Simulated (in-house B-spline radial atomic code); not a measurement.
Orbital energies and mean radii along the 7-electron series, configuration 1s2 2s2 2p1/2(2) 2p3/2(1). The effective charge is n√(-2ε), a non-relativistic measure. Computed with a radial B-spline atomic code at the basis-set limit: Dirac-Hartree-Fock, jj configuration that fills j = l - 1/2 first, finite nuclei.

For ions that NIST doesn't list, the configuration is carried over from the isoelectronic series.

```csv
ion,Z,energy of 2p3/2 (Eh),mean radius of 2p3/2 (bohr),energy of 1s1/2 (Eh),mean radius of 1s1/2 (bohr),effective charge of 2p3/2
Db98+,105,-1300.35,0.046527,-6438.15,0.011035,101.99
Sg99+,106,-1327.18,0.046022,-6595.59,0.010853,103.04
Bh100+,107,?,?,?,?,?
Hs101+,108,?,?,?,?,?
Mt102+,109,-1409.51,0.044563,-7088.47,0.010319,106.19
Ds103+,110,?,?,?,?,?
Rg104+,111,-1465.91,0.043633,-7435.52,0.0099719,108.29
Cn105+,112,-1494.56,0.04318,-7614.93,0.0098009,109.35
Fl107+,114,-1552.8,0.042297,-7986.37,0.0094633,111.46
Mc108+,115,-1582.38,0.041866,-8178.9,0.0092963,112.51
Lv109+,116,-1612.27,0.041443,-8375.77,0.009131,113.57
Ts110+,117,-1642.48,0.041027,-8577.64,0.0089668,114.63
Og111+,118,-1672.99,0.040617,-8784.5,0.0088037,115.69
```

Task: Fill in the row of Bh100+.

Result: energy of 2p3/2 (Eh): -1354.32; mean radius of 2p3/2 (bohr): 0.045527; energy of 1s1/2 (Eh): -6756.43; mean radius of 1s1/2 (bohr): 0.010673; effective charge of 2p3/2: 104.09.

Task: Fill in the row of Hs101+.

Result: energy of 2p3/2 (Eh): -1381.76; mean radius of 2p3/2 (bohr): 0.045041; energy of 1s1/2 (Eh): -6920.88; mean radius of 1s1/2 (bohr): 0.010494; effective charge of 2p3/2: 105.14.

Task: Fill in the row of Ds103+.

Result: energy of 2p3/2 (Eh): -1437.56; mean radius of 2p3/2 (bohr): 0.044094; energy of 1s1/2 (Eh): -7259.92; mean radius of 1s1/2 (bohr): 0.010145; effective charge of 2p3/2: 107.24.

Task: How does the screening of 2p3/2 change?

Result: Z less the effective charge goes from 3.01 at Z = 105 to 2.31 at Z = 118.

Timing: 13 timed runs behind this took 0.11 to 0.19 s of wall time each (median 0.17 s), on one thread (processor not recorded).
